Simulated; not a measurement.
C2H8BNSi (`C=C([SiH3])BN`), relaxed with RKS PBE0-D4/def2-TZVP from a PBE-D4/def2-SVP geometry. The force threshold is 0.005 eV/Å; the program also tests the step.

Total charge 0; spin multiplicity 1.

Start:

```xyz
13

C    -0.019   -1.954    0.005
C    -0.010   -0.595   -0.019
Si    0.168    0.295   -1.670
B    -0.167    0.185    1.335
N    -0.093    1.584    1.416
H     0.081   -2.577   -0.904
H    -0.127   -2.505    0.958
H    -1.014    1.203   -1.915
H     0.279   -0.684   -2.810
H     1.386    1.189   -1.680
H    -0.363   -0.432    2.372
H     0.076    2.200    0.618
H    -0.197    2.090    2.295
```

```csv
step,energy (eV),largest force (eV/Å),largest move (Å)
1,-12242.1143,0.531,0.000
2,-12242.1668,0.137,0.038
3 (rejected),-12242.1665,0.127,0.053
4,-12242.1711,0.018,0.027
5 (rejected),-12242.1709,0.051,0.021
6,-12242.1713,0.007,0.011
7,-12242.1714,0.002,0.010
8,-12242.1714,0.004,0.011
```

End:

```xyz
13

C    -0.040   -1.920   -0.002
C    -0.016   -0.580   -0.023
Si    0.172    0.289   -1.661
B    -0.148    0.182    1.332
N    -0.097    1.570    1.415
H     0.051   -2.531   -0.898
H    -0.153   -2.465    0.934
H    -1.008    1.156   -1.943
H     0.320   -0.698   -2.764
H     1.363    1.188   -1.653
H    -0.298   -0.436    2.351
H     0.032    2.180    0.624
H    -0.179    2.064    2.287
```

Hardware: 4 threads of a server CPU on a shared host. Wall time 30 s, peak host memory 0.55 GiB.

Hardware for the timed runs behind this: 4 threads of Arm Neoverse V1. The machines were shared with other jobs. The program was a development build.
